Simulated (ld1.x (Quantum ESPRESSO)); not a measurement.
# Br: ultrasoft pseudisation with PBE, scalar-relativistic reference atom.

| Item | Value |
| --- | --- |
| Element | bromine |
| Generator | ld1.x (Quantum ESPRESSO) 7.5 |
| Type | ultrasoft |
| Functional | PBE |
| Relativity | scalar-relativistic |
| Frozen core | [Ar] 3d10 |
| Valence charge | 7 |
| Reference configuration | 4s1.5 4p5.5 |
| Partial waves | 4s (bound): rcut 1.15, rcutus 1.25 bohr; 4s channel at 1.7 Ry: rcut 1.15, rcutus 1.25 bohr; 4p (bound): rcut 1.20, rcutus 1.50 bohr; 4p channel at 0.25 Ry: rcut 1.20, rcutus 1.50 bohr; 4d channel at 0.25 Ry: rcut 0.85, rcutus 1.20 bohr |
| Local potential | all-electron potential smoothed inside 1.25 bohr (lloc = -1) |
| Core correction | none |
| Augmentation charge | built from norm-conserving waves at rcut, not smoothed further |

Problem. Is a potential produced?

Solution. No. ld1.x (Quantum ESPRESSO) 7.5 stopped with "run_pseudo: Errors in PS-KS equation": the pseudo-atom solver did not find the valence states with the expected number of nodes, which is the usual sign of a ghost state. Before that it printed "Warning: n=1, l=0 expected 0 nodes, found 1".

Run time: the run behind this lasted 1.5 s of wall time on one thread (processor not recorded).
